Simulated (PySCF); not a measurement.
Geometry:
| atom | x (Å) | y (Å) | z (Å) |
| --- | --- | --- | --- |
| Ru1 | -0.086 | 0.111 | -0.601 |
| C2 | 0.803 | -0.917 | 1.192 |
| C3 | -0.613 | -0.938 | 1.345 |
| C4 | -1.084 | 0.396 | 1.409 |
| C5 | 0.054 | 1.268 | 1.302 |
| C6 | 1.213 | 0.457 | 1.177 |
| H7 | 1.454 | -1.787 | 1.134 |
| H8 | -1.238 | -1.829 | 1.336 |
| H9 | -2.121 | 0.705 | 1.531 |
| H10 | 0.036 | 2.356 | 1.346 |
| H11 | 2.238 | 0.818 | 1.095 |
| C12 | 1.250 | 0.045 | -1.885 |
| O13 | 2.095 | 0.001 | -2.658 |
| C14 | -1.035 | 1.331 | -1.642 |
| O15 | -1.618 | 2.104 | -2.253 |
| S16 | -1.216 | -1.649 | -1.783 |
| H17 | -0.161 | -2.471 | -1.986 |

Geometry: PBE0-D3(BJ)/def2-SVP; GIAO shifts from PySCF, gas phase, scalar relativity only through the core potential, averaged over equivalent atoms.

At PBE0/pcSseg-1 (def2-TZVP on Ru) (247 basis functions, 69 s wall time on 1 thread of an AMD EPYC 7R43 64-Core, shared host):
```csv
atoms,δ (ppm)
C12/C14,224.0
C2/C3/C4/C5/C6,92.8
H7/H8/H9/H10/H11,5.09
H17,-2.84
O13/O15,412.4
S16,-482.8
```

References, each an isolated molecule treated in the same way: 13C (σ = 184.41 ppm) and 1H (σ = 31.27 ppm) against TMS; 17O (σ = 334.56 ppm) against H2O; CS2 for 33S (σ = 495.66 ppm).

Estimate the result of repeating the calculation with B3LYP/pcSseg-1 (def2-TZVP on Ru).

## Answers


| atoms | δ at B3LYP/pcSseg-1 (def2-TZVP on Ru) | change |
| --- | --- | --- |
| C12/C14 | 224.1 | +0.1 |
| C2/C3/C4/C5/C6 | 93.7 | +0.9 |
| H7/H8/H9/H10/H11 | 5.02 | -0.07 |
| H17 | -2.92 | -0.08 |
| O13/O15 | 413.6 | +1.2 |
| S16 | -457.0 | +25.8 |

Shifts are taken against calculated references (same method and geometry level): 13C (σref 179.24) and 1H (σref 31.38) against TMS; 17O (σref 334.04) vs H2O; 33S (σref 485.41) vs CS2.

The largest change is at S16 (sulfur bonded to Ru, H). Cost: 247 basis functions, 52 s wall time on 1 thread of an AMD EPYC 7R43 64-Core, shared host.

Ru is described by an effective core potential, so it has no shielding of its own here; spin–orbit effects on the atoms bonded to it, which can be large, are absent, and the values of these neighbours are rough. The averaged C atoms aren't alike in the static structure (σ from 66 to 101 ppm); the average presumes fast exchange among these sites. Unscaled 17O shifts of doubly bonded oxygen tend to come out too high, by tens of ppm or more. Experimental scales use liquid or dissolved standards, which lie at an offset from isolated H2O (liquid H2O: subtract about 36 ppm).
